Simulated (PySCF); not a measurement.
C3H3ClF2, SMILES C=C(Cl)C(F)F. Heavy atoms are numbered as in [CH2:1]=[C:2]([Cl:3])[CH:4]([F:5])[F:6]. Hydrogens are named by the atom that carries them.

The structure is a stationary point at PBE0-D3(BJ)/def2-SVP. Other conformers were not sampled.

Computed with PySCF with HF/def2-TZVP.

ESP charges are fitted to the potential on shells at 1.4 to 2.0 van der Waals radii. Atomic charges (e), one atom of each kind:

```
atom      ESP fit  meta-Löwdin    IAO  Mulliken  Löwdin
--------  -------  -----------  -----  --------  ------
C1 (CH2)    -0.38        -0.21  -0.26     -0.25   -0.15
C2           0.00        -0.01  -0.04     -0.01   -0.48
Cl3         -0.08        -0.06  -0.04     -0.09    0.40
C4 (CH)      0.40         0.56   0.56      0.47   -0.40
F5          -0.22        -0.34  -0.35     -0.27    0.12
H on C1      0.21         0.14   0.17      0.17    0.14
H on C4      0.08         0.11   0.14      0.09    0.13
```

Computed Mayer and Wiberg (Löwdin basis) orders of the bonds:
```tsv
bond	Mayer	Wiberg
C1–C2	1.93	2.13
C2–Cl3	1.05	1.64
C2–C4	1.00	1.16
C4–F5	0.98	1.68
C4–F6	0.99	1.69
```
